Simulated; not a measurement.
Consider the ligand exchange at a B–C bond: `CB(Cl)Cl` + H₂S → `SB(Cl)Cl` + CH₄.

Computed with an electronic-structure code on PBE0-D4/def2-TZVP structures; ΔE is electronic, products minus reactants. CCSD(T)/CBS is the MP2 limit (def2-TZVPP, def2-QZVPP) plus CCSD(T) − MP2 in def2-TZVPP, frozen cores. This one scheme is used for every species. Functionals use def2-TZVPP. B3LYP here is the variant with VWN-RPA as its local correlation; programs differ in this. HSE06 is defined as in plane-wave codes. Each species was taken in one conformer, which may not be the lowest.

```json
{"level": "B97M-V", "ΔE (kJ/mol)": "-65.2"}
{"level": "PBE0-D4", "ΔE (kJ/mol)": "-64.8"}
{"level": "B2PLYP", "ΔE (kJ/mol)": "-63.5"}
{"level": "PBE", "ΔE (kJ/mol)": "-66.8"}
{"level": "B3LYP", "ΔE (kJ/mol)": "-61.5"}
{"level": "HSE06", "ΔE (kJ/mol)": "-63.7"}
{"level": "LC-ωPBE", "ΔE (kJ/mol)": "-59.0"}
{"level": "MP2/def2-SVP", "ΔE (kJ/mol)": "-72.0"}
```

Problem. What does CCSD(T)/CBS give? (An estimate is asked.)

Solution. Computed: -61.5 kJ/mol. The listed levels differ from it by -3.7, -3.3, -2.0, -5.3, 0.0, -2.2, 2.5, -10.5 kJ/mol.

Problem. What do rigid-rotor, harmonic-oscillator terms from PBE0-D4/def2-TZVP frequencies (298.15 K, 1 bar) make of the CCSD(T)/CBS value? (Estimate.)

Solution. The calculation gave: ΔZPE = +8.2 kJ/mol, ΔH = -54.4 kJ/mol, ΔS = -29 J/(mol·K), ΔG = -45.9 kJ/mol. Modes under 50 cm⁻¹ make the entropy rough.

Largest T1 diagnostic among the species: 0.012.

At CCSD(T), def2-SVP lies −6.1 kJ/mol from the extrapolated value and def2-TZVPP +0.8 kJ/mol. From BLYP to BHLYP (50 % exact exchange), in def2-TZVPP and without D4, ΔE moves by +5.9 kJ/mol.

CCSD(T)/CBS has its own doubt, a few kJ/mol and more with outer-core shells, so smaller differences from it don't rank the levels.

Wall-clock times of runs on species here (3 to 7 atoms): CCSD(T)/def2-SVP single point (4 runs), 0.15 to 1.1 s each on 2 to 4 threads; B97M-V/def2-TZVPP single point (4 runs), 0.55 to 5.5 s each on 2 to 4 threads; CCSD(T)/def2-QZVPP single point (2 runs), 4.8 to 8 s each on 2 threads; PBE0-D4/def2-TZVP vibrational analysis (4 runs), 1.7 to 52 s each on 2 to 4 threads. The processor was Arm Neoverse V1 (where recorded). Some hosts were shared, so the times are rough. The program was a development build.
